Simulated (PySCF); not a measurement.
Compound: phosphorus bromide difluoride, BrF2P.
Atom-mapped SMILES: `[F:1][P:2]([F:3])[Br:4]`

Level: CAM-B3LYP/def2-SVPD in PySCF, non-relativistic, on one gas-phase PBE0-D3(BJ)/def2-SVP geometry that isn't relaxed in the solvent. The solvent is an IEF-PCM continuum (cavity from Bondi-type radii × 1.2), and excitations are vertical TDDFT with non-equilibrium linear response and a frozen core. Only the electrostatic response of the medium enters. Spin–orbit coupling is left out although an atom past zinc is present.

Gas-phase singlets (H = HOMO, L = LUMO):

```csv
state,E (eV),λ (nm),f,leading configuration
S1,6.149,202,0.073,H→L 74%
S2,6.283,197,0.001,H-1→L 80%
S3,6.466,192,0.025,H→L+1 82%
S4,6.773,183,0.111,H-2→L 63%
S5,7.171,173,0.009,H-2→L+1 98%
```

Task: What are the lowest 5 singlets in acetone (ε = 20.49)?

Result: 
```tsv
state	E (eV)	λ (nm)	f	leading configuration	change by rank (eV)
S1	6.188	200	0.145	H→L 80%	+0.039
S2	6.378	194	0.005	H-1→L 68%	+0.095
S3	6.535	190	0.031	H→L+1 69%	+0.069
S4	6.801	182	0.163	H-2→L 76%	+0.028
S5	7.317	169	0.008	H-2→L+1 97%	+0.146
```

Task: The ground-state energy changes by -0.095 eV from gas to acetone. By how much does the total energy of gas-phase S1 change?

Result: E(S1) = E(S0) + excitation energy, so it changes by -0.095 + 0.039 = -0.056 eV: it is lowered less than the ground state, which is what a blue shift means. This is the vertical state, with the slow part of the continuum still set for S0.

Task: How do the frontier levels move from gas to acetone?

Result: 
```
orbital  gas (eV)  solvent (eV)  change (eV)
 LUMO+2      1.21          1.39        +0.18
 LUMO+1      0.06          0.39        +0.33
   LUMO     -0.45         -0.18        +0.27
   HOMO    -10.01         -9.79        +0.22
 HOMO-1    -10.57        -10.43        +0.14
 HOMO-2    -10.82        -10.65        +0.17
 HOMO-3    -13.98        -13.81        +0.17
```

The HOMO–LUMO gap goes from 9.56 to 9.61 eV.

Run times: of two timed runs behind this (TDDFT CAM-B3LYP/def2-SVPD; inputs of 4 atoms), the shorter took 12 s of wall time and the longer 63 s, on one thread of Arm Neoverse N1. The hosts were shared with other jobs.
